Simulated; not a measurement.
Species: Pd XXV. Configuration: [Ar] 3d4.

Calculated with a radial shooting solver on a logarithmic mesh with Libxc functionals: scalar-relativistic Kohn-Sham, LDA (Slater exchange, Perdew-Wang correlation), spin-unpolarised, spherical densities, point nucleus.

Energy parts (eV):
part                       energy
total                 -127828.296
kinetic                132910.324
electron-nucleus      -286959.437
Hartree                 29113.311
exchange-correlation    -2892.493

Orbitals (lengths in bohr, moments of r in powers of bohr):
[
 {"orbital": "1s", "occ.": "2", "eigenvalue (eV)": "-25107.84", "<r^4>": "4.899e-06", "<r^2>": "0.001374"},
 {"orbital": "2s", "occ.": "2", "eigenvalue (eV)": "-4482.133", "<r^4>": "0.0008528", "<r^2>": "0.02235"},
 {"orbital": "2p", "occ.": "6", "eigenvalue (eV)": "-4124.468", "<r^4>": "0.0006069", "<r^2>": "0.01755"},
 {"orbital": "3s", "occ.": "2", "eigenvalue (eV)": "-1465.291", "<r^4>": "0.03092", "<r^2>": "0.1443"},
 {"orbital": "3p", "occ.": "6", "eigenvalue (eV)": "-1348.461", "<r^4>": "0.03061", "<r^2>": "0.1408"},
 {"orbital": "3d", "occ.": "4", "eigenvalue (eV)": "-1178.506", "<r^4>": "0.02337", "<r^2>": "0.1164"},
 {"orbital": "4s", "occ.": "0", "eigenvalue (eV)": "-702.7063", "<r^4>": "0.4428", "<r^2>": "0.5664"},
 {"orbital": "4p", "occ.": "0", "eigenvalue (eV)": "-657.5461", "<r^4>": "0.4798", "<r^2>": "0.5855"},
 {"orbital": "4d", "occ.": "0", "eigenvalue (eV)": "-593.2835", "<r^4>": "0.4933", "<r^2>": "0.5834"},
 {"orbital": "4f", "occ.": "0", "eigenvalue (eV)": "-533.4087", "<r^4>": "0.3749", "<r^2>": "0.4971"}
]

The highest occupied level is 3d at -1178.5 eV. For comparison, the ionisation energy in NIST's Atomic Spectra Database is 1218 eV (theoretical). In exact Kohn-Sham theory the highest level is minus the ionisation energy, but local and semilocal functionals leave it too shallow, through self-interaction and a potential that decays too fast; potentials with the right tail come closer.

Beside tabulated values, note that spin-unpolarised runs miss the spin-polarisation part of the exchange energy of open shells.

Timing: the run behind this took 0.1 s of wall time on one thread (processor not recorded).
